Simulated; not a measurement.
The cluster C33H36O is a hydrogen-terminated nanodiamond model of the neutral oxygen-vacancy (OV0) centre, here in its triplet state. By single points with CAM-B3LYP-D3(BJ)/def2-SVP the triplet is the lowest of the spin states computed. This state lies 0.46 eV below the broken-symmetry singlet at the restricted geometry.

Z-matrix (Å, degrees):
```
O
C 1 1.5246
H 2 1.1157 1 103.83
C 1 1.5246 2 115.30 3 -69.13
H 4 1.1157 1 103.83 2 69.13
C 1 1.5247 2 115.30 3 69.12
H 6 1.1157 1 103.83 2 -69.12
C 6 1.5260 7 110.57 1 -117.88
H 8 1.1132 6 103.85 7 -59.83
C 8 1.5240 9 109.76 6 -118.91
H 10 1.1097 8 109.96 9 -63.02
H 10 1.1126 11 107.52 8 -121.13
C 10 1.5240 11 109.96 12 -121.13
H 13 1.1132 10 109.76 11 63.02
C 4 1.5261 5 110.57 1 -117.88
H 15 1.1132 4 103.85 5 -59.84
C 15 1.5240 16 109.76 4 -118.91
H 17 1.1097 15 109.96 16 -63.01
H 17 1.1126 18 107.53 15 -121.13
C 17 1.5240 18 109.96 19 -121.14
H 20 1.1132 17 109.76 18 63.02
C 4 1.5261 5 110.57 1 117.88
H 22 1.1132 4 103.85 5 59.84
C 22 1.5240 23 109.76 4 118.91
H 24 1.1097 22 109.96 23 63.01
H 24 1.1126 25 107.53 22 121.13
C 24 1.5240 25 109.96 26 121.14
H 27 1.1132 24 109.76 25 -63.02
C 13 1.5444 14 108.57 2 -119.63
H 29 1.1325 13 104.95 14 -54.85
C 29 1.5014 30 110.03 13 120.62
C 31 1.4996 29 117.04 30 73.35
H 32 1.1305 31 109.38 29 -72.50
C 31 1.5014 32 117.04 33 72.50
H 34 1.1325 31 110.03 32 -73.35
C 29 1.5413 30 106.07 13 -117.35
H 36 1.1144 29 108.29 30 51.07
C 36 1.5313 37 109.57 29 119.95
H 38 1.1119 36 109.87 37 -58.84
H 38 1.1119 39 107.15 36 -119.35
C 38 1.5314 39 110.26 40 -120.01
H 41 1.1127 38 109.36 39 59.08
C 36 1.5413 37 108.30 29 -120.07
H 43 1.1325 36 106.07 37 -51.07
C 43 1.5013 44 110.03 27 -120.63
C 45 1.4996 43 117.05 44 -73.37
H 46 1.1305 45 109.38 43 72.54
C 45 1.5014 46 117.04 47 -72.52
H 48 1.1325 45 110.03 46 73.38
C 48 1.5413 49 106.07 22 -117.34
H 50 1.1144 48 108.29 49 51.06
C 50 1.5313 51 109.57 48 119.96
H 52 1.1119 50 109.88 51 -58.84
H 52 1.1119 53 107.16 50 -119.35
C 52 1.5313 53 110.25 54 -120.01
H 55 1.1127 52 109.35 53 59.06
C 50 1.5413 51 108.29 48 -120.07
H 57 1.1325 50 106.07 51 -51.06
C 57 1.5014 58 110.03 15 -120.62
C 59 1.4996 57 117.04 58 -73.38
H 60 1.1305 59 109.38 57 72.52
C 59 1.5013 60 117.05 61 -72.54
H 62 1.1325 59 110.03 60 73.37
C 62 1.5413 63 106.07 20 -117.35
H 64 1.1144 62 108.30 63 51.07
C 64 1.5313 65 109.57 34 -119.95
H 66 1.1119 64 109.87 65 58.84
H 66 1.1119 67 107.15 64 119.35
C 66 1.5314 67 110.25 68 120.01
H 69 1.1127 66 109.36 67 -59.08
```
Charge 0, spin multiplicity 3.

Question: Give the total energy, highest occupied spin orbital and dipole moment at the level CAM-B3LYP-D3(BJ)/def2-SVP // PBE-D3(BJ)/def2-SVP.

Answer: 
The total energy comes out as -1352.6662 Ha, the highest occupied spin orbital is -3.91 eV and the dipole moment is 6.79 D.
